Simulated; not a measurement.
Geometry optimisation, DFT PBEsol, scalar-relativistic, plane waves, PAW.

Input:

```yaml
crystal:
  lattice:
    - [5.048742, 0.0, 0.0]
    - [2.524371, 4.372339, 0.0]
    - [0.0, 0.0, 15.676426]
  atoms:
    - { symbol: H, position: [0.16666668, 0.16666667, 0.06379005] }
    - { symbol: H, position: [0.66666673, 0.16666667, 0.06379005] }
    - { symbol: H, position: [0.16666669, 0.6666667, 0.06379005] }
    - { symbol: H, position: [0.66666673, 0.6666667, 0.06379005] }
    - { symbol: C, position: [0.16666668, 0.16666667, 0.13395911] }
    - { symbol: C, position: [0.66666673, 0.16666667, 0.13395911] }
    - { symbol: C, position: [0.16666669, 0.6666667, 0.13395911] }
    - { symbol: C, position: [0.66666673, 0.6666667, 0.13395911] }
    - { symbol: C, position: [-0.16666667, 0.33333335, 0.16682917] }
    - { symbol: C, position: [0.33333337, 0.33333335, 0.16682917] }
    - { symbol: C, position: [-0.16666666, 0.83333337, 0.16682917] }
    - { symbol: C, position: [0.33333338, 0.83333337, 0.16682917] }
    - { symbol: C, position: [-0.16666667, 0.33333335, 0.26543936] }
    - { symbol: C, position: [0.33333337, 0.33333335, 0.26543936] }
    - { symbol: C, position: [-0.16666666, 0.83333337, 0.26543936] }
    - { symbol: C, position: [0.33333338, 0.83333337, 0.26543936] }
    - { symbol: C, position: [0.0, 0.0, 0.29830942] }
    - { symbol: C, position: [0.50000004, 0.0, 0.29830942] }
    - { symbol: C, position: [1.0e-08, 0.50000002, 0.29830942] }
    - { symbol: C, position: [0.50000005, 0.50000002, 0.29830942] }
    - { symbol: "N", position: [0.91666676, 0.91666671, 0.38187439] }
    - { symbol: "N", position: [1.05555567, 1.38888895, 0.38952919] }
basis:
  ecutwfc: 420.0
kpoints:
  mp_grid: { grid: [3, 3, 1] }
hamiltonian:
  xc: pbesol
  pseudopotentials: { kind: paw, paw: { folder: soft_1 } }
scf:
  occupations: { method: gaussian, width: 0.02 }
  lower_state_search: "off"
relax:
  f_tol: 0.03
  max_steps: 60
  adjacent_minimum: "off"
  constraints: [{ sites: [0, 1, 2, 3, 4, 5, 6, 7, 8, 9, 10, 11] }]
```

Command:

```bash
$ dft run input.yaml --threads 1 --pin off --max-ram 3072MiB --backend cpu --events-out ev --progress --plain --runs-dir out
```

**Question.** Where does it end, and by what steps?

**Answer.** It converged. Limits of this set-up: coarse k mesh, thin slab, slab without dipole correction, no dispersion correction for a molecule that may bind weakly, PAW files made for another functional. After 14 steps the energy has fallen by 6.379 eV; N22 moved furthest, 1.09 Å. Joined: N21–N22.

```tsv
step	energy less start (eV)	largest force component (eV/Å)	accepted
0	0.0000	3.501	yes
1	-1.3433	2.195	yes
2	-2.1448	2.365	yes
3	-2.7645	2.815	yes
4	-3.5275	3.214	yes
5	-4.5392	4.688	yes
6	-5.5402	4.611	yes
7	-5.5057	11.348	no
8	-6.1706	2.791	yes
9	-6.2179	3.847	yes
10	-6.2779	0.955	yes
11	-6.3692	0.294	yes
12	-6.3770	0.171	yes
13	-6.3786	0.031	yes
14	-6.3786	0.007	yes
```

```xyz
22
Lattice="5.0487 0.0000 0.0000 2.5244 4.3723 0.0000 0.0000 0.0000 15.6764" Properties=species:S:1:pos:R:3
H 1.262 0.729 1.000
H 3.787 0.729 1.000
H 2.524 2.915 1.000
H 5.049 2.915 1.000
C 1.262 0.729 2.100
C 3.787 0.729 2.100
C 2.524 2.915 2.100
C 5.049 2.915 2.100
C 0.000 1.457 2.615
C 2.524 1.457 2.615
C 1.262 3.644 2.615
C 3.787 3.644 2.615
C -0.017 1.468 4.298
C 2.515 1.478 4.234
C 1.211 3.673 4.098
C 3.764 3.641 4.234
C -0.076 -0.043 4.699
C 2.477 0.028 4.502
C 1.262 2.274 4.699
C 3.769 2.196 4.544
N 7.268 3.808 6.147
N 9.172 7.105 6.147
```

The run took 40 s on 1 thread of AMD EPYC 9R45 96-Core Processor (Zen 5), with other jobs on the host, peak memory 0.57 GiB.
